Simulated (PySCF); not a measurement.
PySCF input for Ga(Cl)3(NH3) cation (Cl3GaH3N), SMILES N.[Cl][Ga]([Cl])[Cl] (of its parts, which are bonded in the computed structure), charge +1, multiplicity 2, PBE-D3(BJ)/def2-SVP. Coordinates come from a PBE-D3(BJ)/def2-SVP optimisation. The multiplicity is an assumed one; no other spin state was optimised. The isomer is the one that the SMILES or the coordinates give; other isomers of the formula were not compared.

```python
import numpy as np
from pyscf import gto, scf, dft, df
from pyscf.hessian import thermo

mol = gto.M(
    atom='''
    Ga    0.25769580    0.10243296    0.00000000
    Cl    2.18468075   -0.75565927   -0.00000001
    Cl   -1.44209407   -0.37798989    1.40636661
    Cl   -1.44209406   -0.37798986   -1.40636663
    N     0.38307713    2.13758306    0.00000002
    H    -0.07384214    2.55329259   -0.83064483
    H    -0.07384214    2.55329256    0.83064490
    H     1.36920011    2.45277507    0.00000004
    ''',
    basis='def2-SVP',
    charge=1,
    spin=1,
    max_memory=1600,
    verbose=3,
)
mf = dft.UKS(mol, xc='pbe').density_fit(auxbasis='def2-universal-jkfit')
mf.disp = 'd3bj'
mf.grids.level = 3
mf.conv_tol = 1e-11
mf.max_cycle = 100
mf.kernel()
fine, coarse = mf.grids, dft.Grids(mol).set(level=1).build(with_non0tab=True)
for _ in range(3):  # follow internal instabilities
    mf.grids = coarse
    mo, _, stable, _ = mf.stability(return_status=True, nroots=4)
    mf.grids = fine
    if stable:
        break
    mf.kernel(mf.make_rdm1(mo, mf.mo_occ))

# [left out here: the lines that compute and print the analytic Hessian (its translational invariance restored by hand, since the grid's response is missing), thermochemistry and intensities]
```

Program output:

```

WARN: HOMO -0.303851139565394 >= LUMO -0.303851139565394


WARN: HOMO -0.407821500758876 >= LUMO -0.407540834169767

converged SCF energy = -3360.22736126771  <S^2> = 0.75165342  2S+1 = 2.0016527
<class 'pyscf.df.df_jk.DFUKS'> wavefunction is stable in the internal stability analysis

WARN: DFTD3 does not support analytical Hessian, using finite difference


WARN: Mole.unit (angstrom) is changed to Bohr

Mode                                 0                   1                   2
Irrep
Freq [cm^-1]                       45.1218             82.1700            108.1079
Reduced mass [au]                   1.0166             16.3600             24.0369
Force const [Dyne/A]                0.0012              0.0651              0.1655
Char temp [K]                      64.9202            118.2243            155.5432
Normal mode                   x     y     z       x     y     z       x     y     z
       0  Ga                -0.00  0.00  0.01   -0.00  0.00 -0.03   -0.00  0.06 -0.00
       1  Cl                -0.00 -0.00  0.00   -0.00 -0.00  0.09   -0.07 -0.08  0.00
       2  Cl                -0.01  0.00 -0.01    0.05 -0.06  0.01    0.04 -0.04  0.01
       3  Cl                 0.01 -0.00 -0.01   -0.05  0.06  0.01    0.04 -0.04 -0.01
       4   N                 0.00  0.00 -0.00   -0.00  0.00 -0.09   -0.03  0.06  0.00
       5   H                -0.50  0.03  0.28   -0.01 -0.02 -0.09   -0.03  0.05 -0.00
       6   H                 0.50 -0.03  0.28    0.01  0.02 -0.09   -0.03  0.05  0.00
       7   H                 0.00 -0.00 -0.57   -0.00  0.00 -0.11   -0.03  0.08  0.00
Mode                                 3                   4                   5
Irrep
Freq [cm^-1]                      115.6053            120.6948            154.1736
Reduced mass [au]                   5.5596              3.8003             30.8281
Force const [Dyne/A]                0.0438              0.0326              0.4317
Char temp [K]                     166.3302            173.6530            221.8215
Normal mode                   x     y     z       x     y     z       x     y     z
       0  Ga                 0.00 -0.00  0.07   -0.03  0.02  0.00   -0.04 -0.03  0.00
       1  Cl                 0.00 -0.00 -0.05   -0.01  0.04 -0.00   -0.02  0.03 -0.00
       2  Cl                -0.03 -0.04 -0.00   -0.01 -0.04 -0.01    0.05  0.02  0.09
       3  Cl                 0.03  0.04 -0.00   -0.01 -0.04  0.01    0.05  0.02 -0.09
       4   N                -0.00  0.00 -0.14    0.18  0.01 -0.00    0.01 -0.03 -0.00
       5   H                 0.01 -0.12 -0.21    0.25  0.08 -0.00    0.03 -0.01 -0.00
       6   H                -0.01  0.12 -0.21    0.25  0.08  0.00    0.03 -0.01  0.00
       7   H                -0.00  0.00 -0.17    0.24 -0.16 -0.00    0.02 -0.07 -0.00
Mode                                 6                   7                   8
Irrep
Freq [cm^-1]                      283.3768            346.4002            436.5396
Reduced mass [au]                  38.4468             26.7184              5.4350
Force const [Dyne/A]                1.8190              1.8889              0.6102
Char temp [K]                     407.7161            498.3928            628.0833
Normal mode                   x     y     z       x     y     z       x     y     z
       0  Ga                -0.00 -0.00 -0.06   -0.03 -0.02  0.00   -0.03 -0.05  0.00
       1  Cl                -0.00  0.00 -0.01   -0.07  0.03  0.00    0.03 -0.01  0.00
       2  Cl                -0.08 -0.02  0.06    0.06  0.02 -0.07    0.01  0.00 -0.02
       3  Cl                 0.08  0.02  0.06    0.06  0.02  0.07    0.01  0.00  0.02
       4   N                -0.00 -0.00 -0.02   -0.01 -0.05  0.00    0.01  0.21 -0.00
       5   H                -0.01  0.01 -0.01    0.00 -0.04  0.00    0.02  0.22  0.00
       6   H                 0.01 -0.01 -0.01    0.00 -0.04 -0.00    0.02  0.22 -0.00
       7   H                 0.00 -0.00 -0.02   -0.00 -0.07 -0.00    0.01  0.19  0.00
Mode                                 9                  10                  11
Irrep
Freq [cm^-1]                      470.8036            696.6393            716.3387
Reduced mass [au]                  24.1271              1.1708              1.2071
Force const [Dyne/A]                3.1509              0.3348              0.3649
Char temp [K]                     677.3816           1002.3088           1030.6520
Normal mode                   x     y     z       x     y     z       x     y     z
       0  Ga                 0.07 -0.03 -0.00    0.00 -0.00  0.01   -0.02  0.00  0.00
       1  Cl                -0.11  0.05 -0.00   -0.00 -0.00 -0.00    0.00  0.00 -0.00
       2  Cl                -0.02 -0.01  0.02   -0.00 -0.00  0.00    0.00 -0.00 -0.00
       3  Cl                -0.02 -0.01 -0.02    0.00  0.00  0.00    0.00 -0.00  0.00
       4   N                 0.02  0.06  0.00   -0.00 -0.00 -0.10    0.11 -0.01 -0.00
       5   H                -0.01  0.03  0.00    0.02  0.60  0.19   -0.24 -0.33  0.03
       6   H                -0.01  0.03 -0.00   -0.02 -0.60  0.19   -0.24 -0.33 -0.03
       7   H                -0.00  0.12  0.00    0.00 -0.00  0.24   -0.12  0.69  0.00
Mode                                12                  13                  14
Irrep
Freq [cm^-1]                     1270.7924           1560.8251           1562.6490
Reduced mass [au]                   1.1876              1.0537              1.0519
Force const [Dyne/A]                1.1300              1.5124              1.5133
Char temp [K]                    1828.3873           2245.6798           2248.3040
Normal mode                   x     y     z       x     y     z       x     y     z
       0  Ga                 0.00  0.00 -0.00   -0.00  0.00 -0.00    0.00 -0.00 -0.00
       1  Cl                 0.00 -0.00 -0.00   -0.00  0.00 -0.00    0.00 -0.00 -0.00
       2  Cl                -0.00 -0.00  0.00    0.00  0.00 -0.00    0.00  0.00 -0.00
       3  Cl                -0.00 -0.00 -0.00   -0.00 -0.00 -0.00    0.00  0.00  0.00
       4   N                -0.01 -0.11  0.00   -0.00  0.00 -0.06    0.06 -0.00 -0.00
       5   H                 0.14  0.47  0.18   -0.39 -0.22  0.06   -0.49  0.18  0.38
       6   H                 0.14  0.47 -0.18    0.39  0.22  0.06   -0.49  0.18 -0.38
       7   H                -0.18  0.50 -0.00   -0.00  0.00  0.73    0.14 -0.29  0.00
Mode                                15                  16                  17
Irrep
Freq [cm^-1]                     3336.8714           3443.3424           3444.1108
Reduced mass [au]                   1.0305              1.0912              1.0921
Force const [Dyne/A]                6.7603              7.6225              7.6325
Char temp [K]                    4801.0151           4954.2030           4955.3086
Normal mode                   x     y     z       x     y     z       x     y     z
       0  Ga                 0.00  0.00 -0.00    0.00 -0.00  0.00    0.00 -0.00 -0.00
       1  Cl                 0.00 -0.00 -0.00   -0.00 -0.00  0.00   -0.00 -0.00 -0.00
       2  Cl                -0.00 -0.00  0.00    0.00 -0.00 -0.00   -0.00  0.00 -0.00
       3  Cl                -0.00 -0.00 -0.00   -0.00  0.00 -0.00   -0.00  0.00  0.00
       4   N                 0.00  0.04  0.00   -0.00  0.00  0.08   -0.08  0.01 -0.00
       5   H                 0.25 -0.21  0.46   -0.30  0.27 -0.54    0.17 -0.16  0.33
       6   H                 0.25 -0.21 -0.46    0.30 -0.27 -0.54    0.17 -0.16 -0.33
       7   H                -0.56 -0.16  0.00    0.00  0.00  0.01    0.73  0.23 -0.00
temperature 298.1500 [K]
pressure 101325.00 [Pa]
Rotational constants [GHz] 1.97827 1.15086 1.08239
Symmetry number 1
Zero-point energy (ZPE) 0.04145 [Eh]   108827.653 [J/mol]
                           tot       elec      trans        rot        vib
Entropy [J/mol/K]       411.172      5.763    174.387    122.413    108.609
Cv [J/mol/K]            106.782      0.000     12.472     12.472     81.839
Cp [J/mol/K]            115.096      0.000     20.786     12.472     81.839
Internal energy [J/mol]                      3718.434   3718.434 124422.877
Internal energy [Eh]   -3360.17714  -3360.22736
Enthalpy [J/mol]                             6197.391   3718.434 124422.877
Enthalpy [Eh]          -3360.17619
Gibbs free energy [J/mol]                  -45796.147 -32778.938  92041.059
Gibbs free energy [Eh] -3360.22289
mode   freq/cm-1   IR/(km/mol)
   1       45.12         0.033
   2       82.17         4.937
   3      108.11        11.405
   4      115.61         1.098
   5      120.69         4.722
   6      154.17         5.184
   7      283.38         0.228
   8      346.40         8.894
   9      436.54        12.118
  10      470.80        38.003
  11      696.64        17.453
  12      716.34        59.259
  13     1270.79       152.052
  14     1560.83        42.910
  15     1562.65        27.830
  16     3336.87        81.632
  17     3443.34        92.743
  18     3444.11       102.275
max |gradient| / (hartree/bohr): 5.709843270069884e-05
APT charges: [ 1.3192 -0.3263 -0.0975 -0.0975 -0.515   0.2345  0.2345  0.2479]
```

The calculation finished and met its thresholds.

Cost: around 7 core-minutes (rough).
